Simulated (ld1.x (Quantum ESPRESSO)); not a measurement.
# Building the PAW potential for oxygen (O) (PBE, scalar-relativistic).

Input for ld1.x (Quantum ESPRESSO) 7.5:

```
&input
   title='O', zed=8., rel=1, dft='PBE', iswitch=3,
   config='[He] 2s1 2p5',
   nld=2, rlderiv=1.35, eminld=-4.0, emaxld=5.0, deld=0.02
 /
 &inputp
   pseudotype=3, lpaw=.true., tm=.true., lloc=-1, rcloc=0.40,
   nlcc=.true., new_core_ps=.true., rcore=0.35,
   which_augfun='PSQ', rmatch_augfun_nc=.true.,
   file_pseudopw='O.UPF', file_wfcaegen='ae.wfc', file_wfcncgen='nc.wfc', file_beta='beta', file_chi='chi', file_wfcusgen='us.wfc'
 /
4
2S  1  0   1.00   0.00  0.30  0.35  0.0
2S  1  0   0.00  -1.15  0.30  0.35  0.0
2P  2  1   5.00   0.00  0.90  1.25  0.0
2P  2  1   0.00  -0.35  0.90  1.25  0.0
 &test
   configts(1)='2s1 2p5'
 /
```

Command:

```bash
ld1.x < O.in > O.out
```

The program printed (shortened: banner, matrices, multipoles, cross overlaps and the repeated all-electron block are left out):

```
[... start of the log left out ...]

     Ekin =     148.691472 Ry,      74.345736 Ha,    2023.050531 eV
     Encl =    -353.722717 Ry,    -176.861358 Ha,   -4812.642733 eV
     Eh   =      72.535470 Ry,      36.267735 Ha,     986.895346 eV
     Exc  =     -16.409558 Ry,      -8.204779 Ha,    -223.263416 eV

     normalization and overlap integrals

     s(1S/1S) =  1.000000  <r> =   0.1994  <r2> =    0.0538  r(max) =   0.1298
     s(2S/2S) =  1.000000  <r> =   1.1376  <r2> =    1.5741  r(max) =   0.8677
     s(2P/2P) =  1.000000  <r> =   1.2578  <r2> =    2.1039  r(max) =   0.8151

     ------------------------ End of All-electron run ------------------------

     --------------------- Generating PAW atomic setup --------------------

      Generating local potential from pseudized AE potential:
      Matching radius rcloc =   0.4000

      Local pseudo, rcloc= 0.405 Estimated cut-off energy=   143.02 Ry

      Computing core charge for nlcc:

       r > 0.35 : true rho core
      Core charge pseudized with two Bessel functions
      Integrated core pseudo-charge :   1.30
      Wfc-us  2S rcutus= 0.348  Estimated cut-off energy=   876.19 Ry
      Wfc-us  2S rcutus= 0.348  Estimated cut-off energy=   878.76 Ry
      l=   0 integral=    0.000005286 r(ikk)     0.430873153

 %%%%%%%%%%%%%%%%%%%%%%%%%%%%%%%%%%%%%%%%%%%%%%%%%%%%%%%%%%%%%%%%%%%%%%%%%%%%%%
     Error in routine compute_chi (1):
     chi too large beyond r_c
 %%%%%%%%%%%%%%%%%%%%%%%%%%%%%%%%%%%%%%%%%%%%%%%%%%%%%%%%%%%%%%%%%%%%%%%%%%%%%%

     stopping ...
```

The run stopped because the function χ = (ε − T − V_loc)φ does not vanish beyond the cutoff radius.

The run took about 0.57 s on one core of a shared server CPU.
